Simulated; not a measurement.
All-electron atom: Np33+ in [Kr] 4d10 4f14.

Calculated with a radial shooting solver on a logarithmic mesh with Libxc functionals: scalar-relativistic Kohn-Sham, SOGGA, spin-unpolarised, spherical densities, point nucleus.

Energy parts (Ry):
total: -56489.3291
kinetic: 66987.6526
electron-nucleus: -138898.7901
Hartree: 16292.2795
exchange-correlation: -870.4712

Orbitals (lengths in bohr, moments of r in powers of bohr; <r^-3> diverges for s and p1/2; r(max) is where P^2 peaks):
orbital  occ.  eigenvalue (Ry)  <r^-3>    r(max)       <r^4>
1s          2        -8836.111       -  0.007955   1.842e-07
2s          2        -1719.119       -   0.04745  0.00002506
2p          6        -1434.767   49820   0.04070  0.00002311
3s          2        -488.9718       -    0.1343   0.0008790
3p          6        -410.2058   12190    0.1374    0.001056
3d         10        -343.5541    1342    0.1122   0.0008127
4s          2        -176.5555       -    0.2977     0.01697
4p          6        -150.4948    3317    0.3181     0.02311
4d         10        -124.9139   338.9    0.3196     0.02748
4f         14        -98.17501   78.41    0.2742     0.02691

The highest occupied level is 4f at -1335.7 eV. The density falls to 0.001 e/bohr^3 at r = 1.09 bohr.

The calculation behind this took 0.17 s of wall time on one thread (processor not recorded).
